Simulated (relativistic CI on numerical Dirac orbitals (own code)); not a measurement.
**Ts LXXV: computed level list**

Calculated at this level of theory: Dirac-Coulomb-Breit CI, KLI orbitals optimised for each configuration, model QED (radiative potential, 1s self-energy scaled to tabulated hydrogen-like ionisation energies up to Z = 110 and extrapolated), unscaled Slater integrals (own radial code, finite nucleus).

Configurations in the expansion (outside the closed core [Ar] 3d10): 4s²4p⁶4d⁷, 4s²4p⁶4d⁶4f, 4s²4p⁵4d⁸, 4s²4p⁵4d⁷4f, 4s4p⁶4d⁸, 4s4p⁶4d⁷4f, 4s²4p⁶4d⁶5s, 4s²4p⁶4d⁵4f5s, 4s²4p⁶4d⁶5p, 4s²4p⁵4d⁷5s, 4s²4p⁶4d⁵5s5p, 4s²4p⁶4d⁶5f, 4s²4p⁶4d⁶6s, 4p⁶4d⁸4f, 4s4p⁶4d⁷5s, 4p⁶4d⁹, 4p⁵4d¹⁰, 4p⁵4d⁹4f, 4s²4p⁶4d⁵5s², 4s²4p⁶4d⁴4f5s², 4s²4p⁵4d⁵4f5s², 4s4p⁶4d⁵4f5s², 4p⁶4d⁸5s, 4p⁵4d⁹5s, 4p⁵4d⁸4f5s, 4p⁶4d⁷5s², 4p⁶4d⁶4f5s², 4p⁵4d⁸5s², 4p⁵4d⁷4f5s². Double excitations out of closed p, d and f shells are left out; levels of such configurations are missing from the list, as are those of other unlisted configurations, and high levels can miss mixing partners.

The lowest level is 4s²4p⁶4d⁷ ⁴F9/2, with 51 % of that term; Hund's rules for 4s²4p⁶4d⁷ give ⁴F with J = 9/2, in agreement.

```
No.  Configuration  Term     J   E (eV)    %         jj configuration (%)
  1      4s²4p⁶4d⁷    ⁴F   9/2    0.000   51                 4d5/2^3 (99)
  2      4s²4p⁶4d⁷    ²P   3/2   10.338   49                4d5/2^3 (100)
  3      4s²4p⁶4d⁷    ²D   5/2   17.487   53                 4d5/2^3 (99)
  4      4s²4p⁶4d⁷    ⁴F   7/2  189.117   80        4d3/2^3 4d5/2^4 (100)
  5      4s²4p⁶4d⁷    ⁴F   9/2  193.769   42         4d3/2^3 4d5/2^4 (99)
  6      4s²4p⁶4d⁷    ⁴P   3/2  197.230   38        4d3/2^3 4d5/2^4 (100)
  7      4s²4p⁶4d⁷    ⁴P   5/2  198.906   55         4d3/2^3 4d5/2^4 (99)
  8      4s²4p⁶4d⁷    ²P   1/2  199.730   52        4d3/2^3 4d5/2^4 (100)
  9      4s²4p⁶4d⁷    ²H  11/2  200.300  100        4d3/2^3 4d5/2^4 (100)
 10      4s²4p⁶4d⁷    ²F   7/2  206.762   64         4d3/2^3 4d5/2^4 (99)
 11      4s²4p⁶4d⁷    ²F   5/2  208.893   53         4d3/2^3 4d5/2^4 (99)
 12      4s²4p⁶4d⁷    ²D   3/2  224.903   88        4d3/2^3 4d5/2^4 (100)
 13      4s²4p⁶4d⁷    ⁴F   5/2  383.668   71        4d3/2^2 4d5/2^5 (100)
 14      4s²4p⁶4d⁷    ⁴P   3/2  387.166   37        4d3/2^2 4d5/2^5 (100)
 15      4s²4p⁶4d⁷    ²H   9/2  390.607   54        4d3/2^2 4d5/2^5 (100)
 16      4s²4p⁶4d⁷    ⁴P   1/2  391.759   52        4d3/2^2 4d5/2^5 (100)
 17      4s²4p⁶4d⁷    ²G   7/2  392.286   49         4d3/2^2 4d5/2^5 (99)
 18      4d⁶(3F)4f   ⁴G°   9/2  397.765   22           4d5/2^2 4f5/2 (99)
 19      4d⁶(3F)4f   ⁴H°  11/2  403.475   21           4d5/2^2 4f5/2 (98)
 20      4d⁶(3F)4f   ⁴F°   7/2  403.520   21           4d5/2^2 4f5/2 (99)
 21      4d⁶(3F)4f   ⁴D°   5/2  406.365   19           4d5/2^2 4f5/2 (99)
 22      4d⁶(3P)4f   ⁴D°   3/2  407.158   24           4d5/2^2 4f5/2 (99)
 23      4d⁶(3P)4f   ⁴D°   1/2  407.573   54           4d5/2^2 4f5/2 (99)
 24      4d⁶(3F)4f   ²I°  13/2  410.112   26           4d5/2^2 4f5/2 (99)
 25      4d⁶(1D)4f   ²F°   5/2  410.621   26           4d5/2^2 4f5/2 (99)
 26      4s²4p⁶4d⁷    ²D   5/2  412.151   62        4d3/2^2 4d5/2^5 (100)
 27      4d⁶(3F)4f   ⁴P°   3/2  413.290   18           4d5/2^2 4f5/2 (99)
 28      4d⁶(1D)4f   ²H°   9/2  414.277   25           4d5/2^2 4f5/2 (99)
 29      4d⁶(1D)4f   ²G°   7/2  418.089   23           4d5/2^2 4f5/2 (98)
 30      4d⁶(1S)4f   ²F°   5/2  433.079   34           4d5/2^2 4f5/2 (97)
 31      4d⁶(3F)4f   ⁴H°  13/2  464.874   40           4d5/2^2 4f7/2 (99)
 32      4d⁶(3F)4f   ²F°   7/2  467.312   30           4d5/2^2 4f7/2 (98)
 33      4d⁶(3F)4f   ⁴I°  15/2  468.743   44          4d5/2^2 4f7/2 (100)
 34      4d⁶(3F)4f   ⁴F°   9/2  474.466   27           4d5/2^2 4f7/2 (94)
 35      4d⁶(3P)4f   ⁴G°  11/2  474.692   38           4d5/2^2 4f7/2 (99)
 36      4d⁶(3P)4f   ²D°   3/2  476.363   32           4d5/2^2 4f7/2 (97)
 37      4d⁶(3P)4f   ⁴F°   9/2  478.506   29           4d5/2^2 4f7/2 (98)
 38      4d⁶(1G)4f   ²P°   1/2  478.949   33           4d5/2^2 4f7/2 (93)
 39      4d⁶(3F)4f   ²D°   5/2  488.955   22           4d5/2^2 4f7/2 (92)
 40      4d⁶(3F)4f   ⁴G°  11/2  491.412   27           4d5/2^2 4f7/2 (89)
 41      4d⁶(1G)4f   ²D°   3/2  497.886   26           4d5/2^2 4f7/2 (94)
 42      4d⁶(1S)4f   ²F°   7/2  499.089   31           4d5/2^2 4f7/2 (99)
 43      4d⁶(3P)4f   ²F°   5/2  499.574   23           4d5/2^2 4f7/2 (91)
 44      4d⁶(1S)4f   ²F°   7/2  502.402   25           4d5/2^2 4f7/2 (89)
 45     4p⁵4d⁸(3F)   ⁴G°  11/2  547.925   80         4p3/2^3 4d5/2^4 (95)
 46     4p⁵4d⁸(1D)   ²D°   5/2  554.751   47         4p3/2^3 4d5/2^4 (85)
 47     4p⁵4d⁸(3F)   ⁴F°   9/2  555.743   43         4p3/2^3 4d5/2^4 (77)
 48     4p⁵4d⁸(1D)   ²F°   7/2  557.922   46         4p3/2^3 4d5/2^4 (90)
 49     4p⁵4d⁸(1D)   ²P°   1/2  563.548   40         4p3/2^3 4d5/2^4 (71)
 50     4p⁵4d⁸(3F)   ²F°   7/2  565.044   28         4p3/2^3 4d5/2^4 (61)
 51     4p⁵4d⁸(1D)   ²P°   3/2  573.603   26         4p3/2^3 4d5/2^4 (59)
 52     4p⁵4d⁸(3F)   ²D°   5/2  577.085   41         4p3/2^3 4d5/2^4 (72)
 53     4p⁵4d⁸(1S)   ²P°   3/2  581.005   55         4p3/2^3 4d5/2^4 (87)
 54      4d⁶(5D)4f   ⁶G°   7/2  582.972   27   4d3/2^3 4d5/2^3 4f5/2 (97)
 55      4s²4p⁶4d⁷    ²D   3/2  584.299   48          4d3/2 4d5/2^6 (100)
 56      4d⁶(3H)4f   ⁴I°   9/2  584.394   23   4d3/2^3 4d5/2^3 4f5/2 (99)
 57      4d⁶(5D)4f   ⁶F°   5/2  586.104   25   4d3/2^3 4d5/2^3 4f5/2 (99)
 58      4d⁶(5D)4f   ⁶D°   1/2  587.242   40   4d3/2^3 4d5/2^3 4f5/2 (99)
 59      4d⁶(5D)4f   ⁶D°   3/2  587.658   21   4d3/2^3 4d5/2^3 4f5/2 (96)
 60      4d⁶(3G)4f   ⁴I°  11/2  588.286   28   4d3/2^3 4d5/2^3 4f5/2 (98)
 61    4s²4p⁶4d⁶4f   ⁴H°   7/2  590.287   22   4d3/2^3 4d5/2^3 4f5/2 (99)
 62      4d⁶(3P)4f   ⁴F°   3/2  590.726   37   4d3/2^3 4d5/2^3 4f5/2 (98)
 63      4d⁶(3F)4f   ⁴H°   9/2  590.791   21   4d3/2^3 4d5/2^3 4f5/2 (98)
 64      4d⁶(3H)4f   ⁴K°  13/2  591.340   21   4d3/2^3 4d5/2^3 4f5/2 (99)
 65      4d⁶(1I)4f   ²I°  11/2  591.970   26   4d3/2^3 4d5/2^3 4f5/2 (99)
 66    4s²4p⁶4d⁶4f   ⁴D°   5/2  592.799   20   4d3/2^3 4d5/2^3 4f5/2 (97)
 67      4d⁶(3H)4f   ⁴K°  15/2  593.600   27  4d3/2^3 4d5/2^3 4f5/2 (100)
 68      4d⁶(3H)4f   ²L°  17/2  593.939   37  4d3/2^3 4d5/2^3 4f5/2 (100)
 69      4d⁶(3D)4f   ⁴H°   7/2  595.203   17   4d3/2^3 4d5/2^3 4f5/2 (98)
 70      4d⁶(3G)4f   ²I°  13/2  595.569   23   4d3/2^3 4d5/2^3 4f5/2 (99)
```

Energies count from the lowest computed level; ° marks odd parity. Percentages are summed over parent terms; the parents shown are those of the largest component, closed shells are left out there. Filled j subshells are mostly left out of the jj labels.

The mean weight of the leading LS term, summed over parents, in these 70 levels is 38 %, and that of the leading jj configuration (from the same eigenvectors) 95 %, so jj coupling describes them better and the LS labels are nominal.

At this charge energies of transitions that change n are usually good to better than 1 %, and those within a shell (Δn = 0) to a few per cent.

LS names give the leading component of a level, which can be under half, so a name can repeat, a term be missing and a line seem to break the LS rules.

Cost: the calculation behind this took 15 s of wall time on one thread of Intel Xeon Platinum 8259CL (Skylake/Cascade Lake). The host was shared with other jobs.
